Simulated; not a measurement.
Reactions of CH5F2NOSi (`N[SiH](F)OCF`).

Isolated molecules relaxed with PBE0-D4/def2-TZVP; ΔE leaves out vibrations. CCSD(T)/CBS is the MP2 limit (def2-TZVPP, def2-QZVPP) plus CCSD(T) − MP2 in def2-TZVPP, frozen cores. This one scheme is used for every species. DFT in def2-TZVPP. One conformer a species, not always the lowest.

```json
{"reaction": "`N[SiH](F)OCF` + `N[SiH2]S` → `N[SiH2]S[SiH](N)F` + `OCF`", "ωB97X-V (kJ/mol)": "31", "CCSD(T)/CBS(def2) (kJ/mol)": "32"}
{"reaction": "`N[SiH](F)OCF` → `NC(F)O[SiH2]F`", "ωB97X-V (kJ/mol)": "91", "CCSD(T)/CBS(def2) (kJ/mol)": "99"}
{"reaction": "`N[SiH](F)OCF` + H₂O → `N[SiH](O)F` + `OCF`", "ωB97X-V (kJ/mol)": "-7", "CCSD(T)/CBS(def2) (kJ/mol)": "-4"}
{"reaction": "`N[SiH](F)OCF` + H₂ → `CO[SiH](N)F` + H–F", "ωB97X-V (kJ/mol)": "-58", "CCSD(T)/CBS(def2) (kJ/mol)": "-72"}
{"reaction": "`N[SiH](F)OCF` + `FC(F)C(F)(F)F` → `FCC(F)(F)C(F)(F)F` + `N[SiH](O)F`", "ωB97X-V (kJ/mol)": "-21", "CCSD(T)/CBS(def2) (kJ/mol)": "-26"}
{"reaction": "`N[SiH](F)OCF` → `N[Si]F` + `OCF`", "ωB97X-V (kJ/mol)": "250", "CCSD(T)/CBS(def2) (kJ/mol)": "245"}
```

Largest T1 diagnostic: 0.014, for `N[Si]F`.

Wall-clock times of runs on species here: PBE0-D4/def2-TZVP vibrational analysis (10 runs), 0.15 s to 2 min each. They ran on 2 to 4 threads of AMD EPYC 7R13 or Arm Neoverse V1 (where recorded), plus one NVIDIA H100 GPU for one of the runs. Some shared hosts and GPUs; development build.
